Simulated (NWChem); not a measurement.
System: C₂H₉AlO₂; SMILES of its parts O.[CH3][Al]([CH3])[OH]

NWChem input:

```
start job
memory heap 200 mb stack 900 mb global 1100 mb
geometry units angstroms noautoz
  Al     0.190116    -0.034115    -0.086510
  C      1.487868     1.449108    -0.132960
  H      1.903554     1.575481    -1.156265
  H      2.358995     1.282847     0.537043
  H      1.033112     2.425576     0.140718
  C      0.685112    -1.916517    -0.384975
  H      1.601685    -2.191635     0.179512
  H      0.901904    -2.121043    -1.455939
  H     -0.116322    -2.620220    -0.075282
  O     -1.492433     0.449898    -0.516570
  H     -2.055158    -0.063421    -1.117059
  O     -0.640303     0.141774     1.773958
  H     -1.455918     0.368323     1.211567
  H     -0.380029     0.970755     2.221065
end
basis spherical
  * library 6-311g**
end
dft
  xc hfexch
  iterations 150
  vectors input atomic output neutral.movecs
end
task dft energy
charge 1
dft
  odft
  mult 2
  vectors input atomic output cation.movecs
end
task dft energy
```

Coordinates come from a PBE-D3(BJ)/def2-SVP optimisation.

Ions are spin-unrestricted doublets at the neutral geometry; other ion states weren't tried.

Question: Predict the main results of this run. (Hartree-Fock/6-311G** (spherical d), vertical spin-unrestricted ions.) Quantities: basis functions; vertical ionisation energy, ΔSCF (eV); −ε(HOMO) (eV).

Answer: 
```json
{
  "number_of_basis_functions": "152",
  "vertical ionisation energy, ΔSCF (eV)": "8.88",
  "−ε(HOMO) (eV)": "10.33"
}
```
